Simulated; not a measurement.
All-electron atom: the fermium ion Fm26+ in [Kr] 4d10 4f14 5s2 5p5.5 5d6 5f0.5 (fractional occupations, a model configuration). Method: Dirac Kohn-Sham, PBE, spin-unpolarised, spherical densities, point nucleus; open shells are shared between the two j in proportion to 2j + 1; computed with a radial shooting solver on a logarithmic mesh with Libxc functionals.

Radial electron density D(r) = 4 pi r^2 rho(r):

r (bohr),D(r) (e/bohr)
0.00229,89.73
0.003006,112.6
0.003977,135.9
0.005221,154.1
0.006908,163.4
0.009067,160.6
0.012,149.1
0.01575,141.2
0.02083,151.2
0.02735,178.2
0.03618,197.4
0.0475,183.6
0.06284,161.1
0.08249,176.2
0.1091,194.3
0.1433,154.3
0.1895,125.1
0.2488,143.8
0.3292,112.0
0.4321,58.37
0.5717,40.54
0.7504,22.86
0.9929,5.112
1.303,0.3975
1.724,0.007255

D(r) has 4 maxima, at r = 0.00742, 0.0371, 0.105, 0.255 bohr, and minima at 0.0160, 0.0654, 0.184 bohr, inside which lie 2.13, 10.79, 30.15 electrons.

The run behind this took 0.22 s on one thread (processor not recorded).
